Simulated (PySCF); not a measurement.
Species: In(py)H3, C5H8InN.
Structure used (PBE0-D3(BJ)/def2-SVP), in Å, numbered top down from 1:
```
atom  x, y, z in Å
In1   -0.0007   -0.0007   -2.8655
N2     0.0087   -0.0285   -0.4816
C3     1.0230    0.5194    0.1910
C4     1.0534    0.5623    1.5810
C5    -0.0124    0.0118    2.2881
C6    -1.0668   -0.5618    1.5814
C7    -1.0140   -0.5606    0.1915
H8     1.8370    0.9307   -0.4129
H9     1.9016    1.0190    2.0938
H10   -0.0207    0.0278    3.3804
H11   -1.9207   -1.0069    2.0948
H12   -1.8122   -1.0036   -0.4115
H13    1.7366    0.0375   -3.0314
H14   -0.8845    1.4845   -3.0971
H15   -0.8611   -1.5069   -3.0581
```

Computed, not measured: PySCF, TDDFT CAM-B3LYP/def2-SVPD, vertical, gas phase, core orbitals frozen in the response, def2 core potentials past Kr. Spin–orbit coupling is left out.

Transition dipole moments from the ground state, in atomic units and in the frame of the coordinates above (overall signs are arbitrary), for the states with f of 0.002 or more among the lowest 9:

```csv
state,E (hartree),μx,μy,μz
S1,0.1970,0.037,-0.061,0.482
S3,0.2033,0.469,0.252,0.002
S4,0.2081,-0.058,0.105,-0.011
S5,0.2198,0.204,0.117,0.014
S6,0.2224,-0.070,0.110,-0.141
S7,0.2261,0.122,-0.225,0.069
S9,0.2312,-0.213,-0.107,-0.009
```

Task: Work out the oscillator strengths.

Result: f = (2/3) ΔE |μ|² with ΔE in hartree (27.2114 eV).

```json
{"state": "S1", "|μ|² (au)": "0.238", "|μ| (D)": "1.24", "f": "0.031"}
{"state": "S3", "|μ|² (au)": "0.284", "|μ| (D)": "1.35", "f": "0.038"}
{"state": "S4", "|μ|² (au)": "0.015", "|μ| (D)": "0.31", "f": "0.002"}
{"state": "S5", "|μ|² (au)": "0.056", "|μ| (D)": "0.60", "f": "0.008"}
{"state": "S6", "|μ|² (au)": "0.037", "|μ| (D)": "0.49", "f": "0.005"}
{"state": "S7", "|μ|² (au)": "0.070", "|μ| (D)": "0.67", "f": "0.011"}
{"state": "S9", "|μ|² (au)": "0.057", "|μ| (D)": "0.61", "f": "0.009"}
```

Task: Which bond between heavy atoms lies closest to the direction of the S3 transition dipole?

Result: N2–C3, C5–C6, N2–C7 and C4–C5, at 30° from it; next C3–C4 and C6–C7 at 88°.

Task: What angle do the transition dipoles of S1 and S7 make?

Result: |cos θ| = |μa·μb| / (|μa| |μb|) = 0.40, so θ ≈ 67° (taken between 0 and 90°, since the signs are arbitrary).

Task: How is the summed strength of these states shared among x, y and z?

Result: (2/3) Σ ΔE μα² gives 0.047 for x, 0.024 for y and 0.034 for z, 0.105 in all.

Task: What peak molar absorption coefficient would the strongest computed level give as a lone Gaussian band 0.4 eV wide at half height?

Result: ε(max) = 2.175×10⁸ f / FWHM, with the width in cm⁻¹. S3: 2.175×10⁸ × 0.0384 / 3226 ≈ 2600 L mol⁻¹ cm⁻¹.

The vertical ionisation energy (ΔSCF) is 9.29 eV, 3.00 eV above S9.

One conformer stands for the species.

The TDDFT CAM-B3LYP/def2-SVPD run behind this (15 atoms in its input) took 4.6 min on one thread of Arm Neoverse V2, with a peak memory of 1.4 GiB. The host was shared, so the time is rough.
